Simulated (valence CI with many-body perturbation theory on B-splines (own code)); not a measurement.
## Forbidden lines of Th¹⁷⁺

Calculated by relativistic CI+MBPT: five valence electrons over a frozen Dirac-Fock core [Xe] 4f14, a basis of 7 s, 7 p, 8 d, 6 f, 4 g, 1 h functions for each j, with the one-electron correlation potential Σ1, the two-electron term Σ2, the three-electron term Σ3, Breit, model QED; selected CI, second order for the rest, scaled by the run's own slope (own B-spline code, finite nucleus).

No measured levels were compared; by estimate terms of the open shell hold to 2 to 4 % of their energy, and close levels can change places. Among the levels kept, up to 780 cm⁻¹ of a level comes from second order outside the variational space, and about a tenth of that is noise between levels of different J, which matters for small intervals. Excitations out of the core, of the other parity, are not computed and may begin above about 70.2 eV (a cautious bound); beyond it only levels of the ground parity were kept, without lifetimes.

Lines 1 to 50 of 120 in falling wavelength, among levels below 566450 cm⁻¹, chosen from the decays that carry over 1 % of a level's rate. Wavelengths and rates use the calculated energies, so an error of 3000 cm⁻¹ moves a line at 11230 Å by 34 % and its rate by three times that or more. Electric multipoles are in the length gauge, E1 and E2 with the static RPA response of the core. S is in atomic units (e²a₀⁴ for E2 and M2, e²a₀⁶ for E3), for M1 in squared Bohr magnetons. Weak lines are less certain than strong ones. Lines between different terms over intervals too small for the method are left out, as are lines whose strength nearly cancels.

Levels are named by their leading jj configuration (3d3/2^4 stands for four electrons in 3d with j = 3/2), which in mixed levels can hold well under half, so a name can repeat and another be missing. Letters in brackets count levels of one name in rising energy.

```tsv
λ vac (Å)	Upper	Lower	Type	A (s⁻¹)	S (a.u.)
22040	(5d3/2^3 5d5/2^2) J=11/2	(5d3/2^3 5d5/2^2) J=7/2 [a]	E2	2.64e-07	1.47e-02
17650	(5d3/2^3 5d5/2^2) J=9/2	(5d3/2^3 5d5/2^2) J=11/2	M1	1.90e+00	3.88e+00
11230	(5d3/2^3 5d5/2^2) J=7/2 [b]	(5d3/2^3 5d5/2^2) J=5/2 [b]	M1	5.58e+00	2.34e+00
9801	(5d3/2^3 5d5/2^2) J=9/2	(5d3/2^3 5d5/2^2) J=7/2 [a]	M1	1.31e+01	4.59e+00
8517	(5d3/2^3 5d5/2^2) J=5/2 [b]	(5d3/2^3 5d5/2^2) J=3/2 [a]	M1	1.62e+01	2.23e+00
6571	(5d3/2^3 5d5/2^2) J=1/2	(5d3/2^3 5d5/2^2) J=3/2 [a]	M1	1.01e+02	2.13e+00
5026	(5d3/2^3 5d5/2^2) J=7/2 [a]	(5d3/2^3 5d5/2^2) J=5/2 [a]	M1	9.07e+01	3.42e+00
4415	(5d3/2^3 5d5/2^2) J=7/2 [b]	(5d3/2^3 5d5/2^2) J=7/2 [a]	M1	3.00e+01	7.64e-01
4414	(5d3/2^2 5d5/2^3) J=1/2 [a]	(5d3/2^3 5d5/2^2) J=3/2 [b]	M1	1.19e+02	7.60e-01
3748	(5d3/2^3 5d5/2^2) J=3/2 [b]	(5d3/2^3 5d5/2^2) J=1/2	M1	2.63e+01	2.05e-01
3743	(5d3/2^2 5d5/2^3) J=1/2 [b]	(5d3/2^2 5d5/2^3) J=3/2 [a]	M1	1.82e+02	7.08e-01
3563	(5d3/2^2 5d5/2^3) J=7/2 [b]	(5d3/2^2 5d5/2^3) J=7/2 [a]	M1	6.27e+01	8.41e-01
3558	(5d3/2^2 5d5/2^3) J=9/2 [c]	(5d3/2^2 5d5/2^3) J=9/2 [b]	M1	1.69e+02	2.82e+00
3463	(5d3/2^2 5d5/2^3) J=5/2 [b]	(5d3/2^3 5d5/2^2) J=3/2 [b]	M1	1.44e+02	1.33e+00
3316	(5d3/2^3 5d5/2^2) J=3/2 [b]	(5d3/2^3 5d5/2^2) J=5/2 [b]	M1	6.63e+01	3.58e-01
2972	(5d3/2^3 5d5/2^2) J=5/2 [b]	(5d3/2^3 5d5/2^2) J=5/2 [a]	M1	5.10e+02	2.98e+00
2776	(5d3/2^2 5d5/2^3) J=3/2 [c]	(5d3/2^2 5d5/2^3) J=1/2 [b]	M1	1.13e+02	3.57e-01
2457	(5d3/2^2 5d5/2^3) J=9/2 [a]	(5d3/2^3 5d5/2^2) J=7/2 [b]	M1	4.20e+02	2.31e+00
2387	(5d3/2^3 5d5/2^2) J=3/2 [b]	(5d3/2^3 5d5/2^2) J=3/2 [a]	M1	1.78e+02	3.58e-01
2295	(5d3/2^2 5d5/2^3) J=5/2 [c]	(5d3/2^3 5d5/2^2) J=3/2 [b]	M1	1.00e+03	2.70e+00
2281	(5d3/2^2 5d5/2^3) J=7/2 [a]	(5d3/2^3 5d5/2^2) J=5/2 [b]	M1	8.11e+02	2.85e+00
2248	(5d3/2^2 5d5/2^3) J=3/2 [b]	(5d3/2^2 5d5/2^3) J=5/2 [a]	M1	1.31e+02	2.21e-01
2176	(5d3/2^3 5d5/2^2) J=5/2 [a]	(5d3/2^4 5d5/2) J=5/2	M1	3.73e+03	8.55e+00
2167	(5d3/2^2 5d5/2^3) J=3/2 [c]	(5d3/2^2 5d5/2^3) J=5/2 [c]	M1	1.47e+02	2.22e-01
2160	(5d3/2^2 5d5/2^3) J=5/2 [a]	(5d3/2^3 5d5/2^2) J=7/2 [a]	M1	7.57e+02	1.70e+00
2110	(5d3/2^2 5d5/2^3) J=7/2 [a]	(5d3/2^3 5d5/2^2) J=9/2	M1	1.18e+03	3.30e+00
2027	(5d3/2^2 5d5/2^3) J=1/2 [a]	(5d3/2^3 5d5/2^2) J=1/2	M1	2.27e+03	1.40e+00
1999	(5d3/2 5d5/2^4) J=7/2 [a]	(5d3/2^2 5d5/2^3) J=5/2 [c]	M1	7.27e+02	1.72e+00
1995	(5d3/2^2 5d5/2^3) J=5/2 [b]	(5d3/2^3 5d5/2^2) J=7/2 [b]	M1	5.92e+02	1.05e+00
1979	(5d3/2^2 5d5/2^3) J=9/2 [c]	(5d3/2^2 5d5/2^3) J=11/2	M1	3.14e+01	9.03e-02
1975	(5d3/2^2 5d5/2^3) J=11/2	(5d3/2^3 5d5/2^2) J=9/2	M1	5.32e+02	1.82e+00
1914	(5d3/2 5d5/2^4) J=5/2 [a]	(5d3/2^2 5d5/2^3) J=3/2 [a]	M1	9.20e+02	1.43e+00
1864	(5d3/2^2 5d5/2^3) J=3/2 [a]	(5d3/2^3 5d5/2^2) J=1/2	M1	3.66e+02	3.51e-01
1862	(5d3/2^2 5d5/2^3) J=1/2 [b]	(5d3/2^3 5d5/2^2) J=3/2 [b]	M1	6.78e+01	3.25e-02
1844	(5d3/2 5d5/2^4) J=7/2 [a]	(5d3/2^2 5d5/2^3) J=9/2 [b]	M1	7.57e+02	1.41e+00
1776	(5d3/2^2 5d5/2^3) J=11/2	(5d3/2^3 5d5/2^2) J=11/2	M1	3.04e+03	7.59e+00
1750	(5d3/2^2 5d5/2^3) J=3/2 [a]	(5d3/2^3 5d5/2^2) J=5/2 [b]	M1	1.60e+03	1.27e+00
1736	(5d3/2^2 5d5/2^3) J=7/2 [a]	(5d3/2^3 5d5/2^2) J=7/2 [a]	M1	1.85e+03	2.87e+00
1700	(5d3/2^2 5d5/2^3) J=9/2 [a]	(5d3/2^3 5d5/2^2) J=11/2	M1	1.19e+03	2.18e+00
1694	(5d3/2^2 5d5/2^3) J=5/2 [b]	(5d3/2^3 5d5/2^2) J=5/2 [b]	M1	2.41e+03	2.61e+00
1687	(5d3/2 5d5/2^4) J=11/2	(5d3/2^2 5d5/2^3) J=9/2 [b]	M1	7.74e+02	1.65e+00
1650	(5d3/2^2 5d5/2^3) J=9/2 [b]	(5d3/2^3 5d5/2^2) J=7/2 [b]	M1	6.25e+02	1.04e+00
1594	(5d3/2^2 5d5/2^3) J=3/2 [c]	(5d3/2^2 5d5/2^3) J=3/2 [a]	M1	6.66e+01	4.00e-02
1587	(5d3/2^2 5d5/2^3) J=7/2 [b]	(5d3/2^3 5d5/2^2) J=7/2 [b]	M1	6.40e+02	7.59e-01
1579	(5d3/2^2 5d5/2^3) J=9/2 [a]	(5d3/2^3 5d5/2^2) J=7/2 [a]	M1	1.84e+03	2.68e+00
1567	(5d3/2^3 5d5/2^2) J=3/2 [b]	(5d3/2^3 5d5/2^2) J=5/2 [a]	M1	1.77e+02	1.01e-01
1549	(5d3/2^2 5d5/2^3) J=1/2 [a]	(5d3/2^3 5d5/2^2) J=3/2 [a]	M1	4.01e+03	1.10e+00
1545	(5d3/2 5d5/2^4) J=7/2 [a]	(5d3/2^2 5d5/2^3) J=5/2 [b]	M1	2.04e+03	2.23e+00
1543	(5d3/2^2 5d5/2^3) J=5/2 [c]	(5d3/2^3 5d5/2^2) J=7/2 [b]	M1	1.93e+03	1.58e+00
1535	(5d3/2^2 5d5/2^3) J=5/2 [d]	(5d3/2^2 5d5/2^3) J=5/2 [b]	M1	7.07e+02	5.70e-01
```

Run time: the calculation behind this needed 24 min of wall time on one thread of Intel Xeon at 2.3 GHz. The host was shared with other jobs, which can slow a run.
